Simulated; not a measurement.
`C[O][ZnH]` and `C[O][Zn][O][SiH3]` differ in one atom or group.

PBE0-D4/def2-TZVP geometries, multiplicity 1. Each molecule was computed in one conformer, which needn't be the lowest.

Scalar relativity is left out up to krypton.

```
                                            property  `C[O][ZnH]`
  size of the dipole moment (ωB97M-V/def2-TZVPP) / D         1.13
                 HOMO–LUMO gap (PBE/def2-TZVPP) / eV         4.67
      size of the dipole moment (PBE/def2-TZVPP) / D         0.99
vertical ionisation energy (CCSD(T)/def2-TZVPP) / eV         9.75
                   HOMO energy (PBE/def2-TZVPP) / eV        -5.83
               HOMO energy (ωB97M-V/def2-TZVPP) / eV        -9.71
```

**Question.** Give the same properties after the change, and the shifts. (Best estimate.)

**Answer.** The calculation gave: 
```
                                            property  `C[O][Zn][O][SiH3]`  shift
  size of the dipole moment (ωB97M-V/def2-TZVPP) / D                 1.46   0.33
                 HOMO–LUMO gap (PBE/def2-TZVPP) / eV                 3.98  -0.69
      size of the dipole moment (PBE/def2-TZVPP) / D                 1.46   0.47
vertical ionisation energy (CCSD(T)/def2-TZVPP) / eV                10.08   0.33
                   HOMO energy (PBE/def2-TZVPP) / eV                -6.17  -0.34
               HOMO energy (ωB97M-V/def2-TZVPP) / eV               -10.08  -0.37
```

With PBE0 the HOMO falls by 0.38 eV and the LUMO falls by 0.86 eV, so the gap narrows by about 0.48 eV. PBE moves the HOMO by -0.34 eV and ωB97M-V by -0.37 eV. Dipoles are sizes alone; their direction can turn.

Wall-clock times of runs on species here (7 to 11 atoms): PBE0-D4/def2-TZVPP single point (2 runs), 2 to 2.1 s each on 2 threads, plus one NVIDIA H100 GPU for one of the runs; PBE0-D4/def2-TZVP vibrational analysis (2 runs), 59 to 61 s each on 2 threads, plus one NVIDIA H100 GPU for one of the runs. The processor was AMD EPYC 7R13. The hosts and some GPUs were shared, and the program was a development build.
